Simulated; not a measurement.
`C[SiH](C)OP` + `C[NH][AlH][Cl]` → `C[N](C)[AlH][Cl]` + `C[SiH2]OP`  (substitution at a C–Si bond)

Isolated molecules relaxed with PBE0-D4/def2-TZVP; ΔE leaves out vibrations. CCSD(T)/CBS is the MP2 limit (def2-TZVPP, def2-QZVPP) plus CCSD(T) − MP2 in def2-TZVPP, frozen cores. DFT in def2-TZVPP. B3LYP here is the variant with VWN-RPA as its local correlation; programs differ in this. One conformer a species, not always the lowest.

```tsv
level	ΔE (kcal/mol)	difference from CCSD(T)/CBS
PBE-D4	18.2	-0.7
r2SCAN-D4	19.4	0.5
PBE0-D4	18.7	-0.2
B3LYP-D4	18.2	-0.7
ωB97X-V	18.2	-0.7
ωB97M-V	19.2	0.3
B2PLYP	18.4	-0.5
PBE	18.3	-0.6
r2SCAN	19.4	0.5
PBE0	18.8	-0.1
B3LYP	18.3	-0.6
HF/def2-TZVPP	18.1	-0.8
MP2/def2-TZVPP	18.6	-0.3
SCS-MP2/def2-TZVPP	17.7	-1.2
CCSD/def2-TZVPP	18.3	-0.6
CCSD(T)/def2-TZVPP	18.1	-0.8
HF/def2-QZVPP	18.1	-0.8
MP2/def2-QZVPP	19.1	0.2
SCS-MP2/def2-QZVPP	18.2	-0.7
HF/CBS(def2)	18.1	-0.8
MP2/CBS(def2)	19.4	0.5
CCSD/CBS(def2)	19.1	0.2
CCSD(T)/CBS	18.9	0
```

Largest T1 diagnostic among the species: 0.012.

CCSD(T)/CBS has its own doubt, a few kJ/mol and more with outer-core shells, so smaller differences from it don't rank the levels.

Wall-clock times of runs on species here (9 to 14 atoms): PBE-D4/def2-TZVPP single point (4 runs), 2.3 to 8.5 s each; PBE0-D4/def2-TZVP vibrational analysis (2 runs), 2.5 to 4.2 min each. They ran on 2 to 4 threads of various AMD EPYC and Arm Neoverse processors (where recorded). Some hosts were shared, and the program was a development build.
